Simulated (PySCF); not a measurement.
C$_{3}$H$_{10}$NSi, charge -1, singlet, at a GFN2-xTB geometry (a state made from the parent by changing its charge) (in this run its highest filled SCF level lies above zero, so its values depend strongly on the basis, on diffuse functions most of all); BP86/STO-3G (PySCF).

Here is a job for PySCF.
```python
from pyscf import gto, scf, dft

mol = gto.M(
    atom='''
C     0.200009    1.363794   -1.243993
Si   -0.160660    0.048835    0.143555
C    -0.413418   -1.572470   -0.843030
C     1.632515   -0.148124    0.871647
N    -1.449314    0.245709    1.156386
H    -0.695766    1.532822   -1.840118
H     1.001308    1.090225   -1.930191
H     0.468328    2.321813   -0.797768
H    -0.472087   -2.422368   -0.169073
H     0.390611   -1.765395   -1.551704
H    -1.344797   -1.535871   -1.400646
H     2.396618   -0.392347    0.133891
H     1.943438    0.771457    1.368298
H     1.644812   -0.934083    1.625592
H    -1.452659    1.070893    1.749498
''',
    basis='sto-3g',
    charge=-1,
    spin=0,
    verbose=4,
)

mf = dft.RKS(mol)
mf.xc = 'bp86'
mf.kernel()
```

**Question.** What does PySCF print? Leave out banner, timings and long lists.

**Answer.** 
```
PySCF version 2.14.0

[INPUT] verbose = 4
[INPUT] num. atoms = 15
[INPUT] num. electrons = 50
[INPUT] charge = -1
[INPUT] spin (= nelec alpha-beta = 2S) = 0
[INPUT] symmetry False subgroup None
[INPUT] Mole.unit = angstrom
[INPUT] Symbol           X                Y                Z      unit          X                Y                Z       unit  Magmom
[INPUT]  1 C      0.200009000000   1.363794000000  -1.243993000000 AA    0.377962232448   2.577197150325  -2.350806070876 Bohr   0.0
[INPUT]  2 Si    -0.160660000000   0.048835000000   0.143555000000 AA   -0.303603399173   0.092284775293   0.271279633812 Bohr   0.0
[INPUT]  3 C     -0.413418000000  -1.572470000000  -0.843030000000 AA   -0.781246794965  -2.971537639095  -1.593095814792 Bohr   0.0
[INPUT]  4 C      1.632515000000  -0.148124000000   0.871647000000 AA    3.085006244244  -0.279913792475   1.647174107299 Bohr   0.0
[INPUT]  5 N     -1.449314000000   0.245709000000   1.156386000000 AA   -2.738806528498   0.464322716341   2.185252834281 Bohr   0.0
[INPUT]  6 H     -0.695766000000   1.532822000000  -1.840118000000 AA   -1.314807186784   2.896613777708  -3.477319056882 Bohr   0.0
[INPUT]  7 H      1.001308000000   1.090225000000  -1.930191000000 AA    1.892197886336   2.060226664154  -3.647532358100 Bohr   0.0
[INPUT]  8 H      0.468328000000   2.321813000000  -0.797768000000 AA    0.885011656465   4.387590682455  -1.507563030942 Bohr   0.0
[INPUT]  9 H     -0.472087000000  -2.422368000000  -0.169073000000 AA   -0.892115136968  -4.577612092910  -0.319501665059 Bohr   0.0
[INPUT] 10 H      0.390611000000  -1.765395000000  -1.551704000000 AA    0.738147811242  -3.336113051677  -2.932295586392 Bohr   0.0
[INPUT] 11 H     -1.344797000000  -1.535871000000  -1.400646000000 AA   -2.541298023137  -2.902375552662  -2.646837337468 Bohr   0.0
[INPUT] 12 H      2.396618000000  -0.392347000000   0.133891000000 AA    4.528951645203  -0.741428375795   0.253017320544 Bohr   0.0
[INPUT] 13 H      1.943438000000   0.771457000000   1.368298000000 AA    3.672565560072   1.457842446879   2.585708476790 Bohr   0.0
[INPUT] 14 H      1.644812000000  -0.934083000000   1.625592000000 AA    3.108244206398  -1.765161047612   3.071923670284 Bohr   0.0
[INPUT] 15 H     -1.452659000000   1.070893000000   1.749498000000 AA   -2.745127662385   2.023694478714   3.306072075474 Bohr   0.0

nuclear repulsion = 237.175156928567
number of shells = 27
number of NR pGTOs = 117
number of NR cGTOs = 39
basis = sto-3g
ecp = {}

******** <class 'pyscf.dft.rks.RKS'> ********
method = RKS
initial guess = minao
damping factor = 0
level_shift factor = 0
DIIS = <class 'pyscf.scf.diis.CDIIS'>
diis_start_cycle = 1
diis_space = 8
diis_damp = 0
SCF conv_tol = 1e-09
SCF conv_tol_grad = None
SCF max_cycles = 50
direct_scf = True
direct_scf_tol = 1e-13
XC library pyscf.dft.libxc version 7.1.2
    S. Lehtola, C. Steigemann, M. J. T. Oliveira, and M. A. L. Marques,  SoftwareX 7, 1–5 (2018)
XC functionals = bp86
    A. D. Becke,  Phys. Rev. A 38, 3098 (1988)
    J. P. Perdew,  Phys. Rev. B 33, 8822 (1986)
    J. P. Perdew,  Phys. Rev. B 34, 7406–7406 (1986)
radial grids:
    Treutler-Ahlrichs [JCP 102, 346 (1995); DOI:10.1063/1.469408] (M4) radial grids

becke partition: Becke, JCP 88, 2547 (1988); DOI:10.1063/1.454033
pruning grids: <function nwchem_prune>
grids dens level: 3
symmetrized grids: False
atomic radii adjust function: <function treutler_atomic_radii_adjust>
small_rho_cutoff = 0
Set gradient conv threshold to 3.16228e-05
Initial guess from minao.
tot grids = 173520
init E= -458.949326328773
  HOMO = -0.268009787822409  LUMO = 0.102339902328475  gap/eV = 10.07773
cycle= 1 E= -458.686852351133  delta_E= 0.262  |g|= 0.837  |ddm|= 4.54
  HOMO = 0.455927458144137  LUMO = 0.55405247365766  gap/eV = 2.67012
cycle= 2 E= -456.767980743578  delta_E= 1.92  |g|= 2.57  |ddm|=  5.3
  HOMO = 0.289794608655859  LUMO = 0.566545005578969  gap/eV = 7.53076
cycle= 3 E= -458.886881222084  delta_E= -2.12  |g|= 0.451  |ddm|= 4.61
  HOMO = 0.284656109626139  LUMO = 0.506705497179548  gap/eV = 6.04227
cycle= 4 E= -458.946929089126  delta_E= -0.06  |g|= 0.148  |ddm|= 0.865
  HOMO = 0.269300574400648  LUMO = 0.502549593202868  gap/eV = 6.34703
cycle= 5 E= -458.953621077384  delta_E= -0.00669  |g|= 0.0291  |ddm|= 0.198
  HOMO = 0.268869065557711  LUMO = 0.504743969101031  gap/eV = 6.41848
cycle= 6 E= -458.953930087412  delta_E= -0.000309  |g|= 0.00877  |ddm|= 0.0458
  HOMO = 0.267417189894696  LUMO = 0.504554193161617  gap/eV = 6.45283
cycle= 7 E= -458.953958733932  delta_E= -2.86e-05  |g|= 0.00128  |ddm|= 0.0164
  HOMO = 0.267309728578403  LUMO = 0.50453231466361  gap/eV = 6.45516
cycle= 8 E= -458.953959112849  delta_E= -3.79e-07  |g|= 0.000415  |ddm|= 0.00213
  HOMO = 0.267328552640836  LUMO = 0.504560104658885  gap/eV = 6.45540
cycle= 9 E= -458.953959248146  delta_E= -1.35e-07  |g|= 4.3e-05  |ddm|= 0.000623
  HOMO = 0.267319002434112  LUMO = 0.504557234855626  gap/eV = 6.45558
cycle= 10 E= -458.953959249092  delta_E= -9.46e-10  |g|= 6.3e-06  |ddm|= 0.000111
  HOMO = 0.267321968267831  LUMO = 0.50455717341038  gap/eV = 6.45550
Extra cycle  E= -458.953959252121  delta_E= -3.03e-09  |g|= 1.47e-05  |ddm|= 3.87e-05
converged SCF energy = -458.953959252121
```
